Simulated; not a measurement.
Isolated molecules relaxed with PBE0-D4/def2-TZVP; ΔE leaves out vibrations. CCSD(T)/CBS is the MP2 limit (def2-TZVPP, def2-QZVPP) plus CCSD(T) − MP2 in def2-TZVPP, frozen cores. Functionals use def2-TZVPP. B3LYP here is the variant with VWN-RPA as its local correlation; programs differ in this. Each species was taken in one conformer, which may not be the lowest.

Reaction (redistribution): `[OH][Al]([Cl])[Cl]` + `OCC[SiH2]S` → `[OH][Al]([SH])[Cl]` + `OCC[SiH2]Cl`

**Question.** Is it downhill or uphill in electronic energy at CCSD(T)/CBS, and by how much? (An estimate is asked.)

**Answer.** Computed: Uphill: ΔE = +2.1 kcal/mol.

**Question.** What do these levels give: B3LYP-D4, CCSD/def2-TZVPP, HF/def2-QZVPP, MP2/def2-QZVPP, HF/CBS(def2), CCSD/CBS(def2)? (Estimate.)

**Answer.** Computed: B3LYP-D4 2.1, CCSD/def2-TZVPP 2.2, HF/def2-QZVPP 1.4, MP2/def2-QZVPP 2.3, HF/CBS(def2) 1.4, CCSD/CBS(def2) 2.1 kcal/mol.

Largest T1 diagnostic among the species: 0.011.

In def2-TZVPP, CCSD(T) changes the Hartree–Fock value by +0.8 kcal/mol (the triples alone add +0.1 kcal/mol) and MP2 changes it by +0.9 kcal/mol. The D4 term adds +0.9 kcal/mol with B3LYP and +0.5 kcal/mol with PBE0; it sums over pairs of atoms, weighted by their polarisabilities, and B3LYP, whose exchange is more repulsive, gets the larger term.

Wall-clock times of runs on species here (5 to 13 atoms): PBE0-D4/def2-TZVPP single point (4 runs), 1.8 to 3.6 s each; CCSD(T)/def2-TZVPP single point (4 runs), 20 s to 3.7 min each. They ran on 2 to 4 threads of Arm Neoverse V1 or Arm Neoverse V2 (where recorded). Some hosts were shared, so the times are rough. The program was a development build.
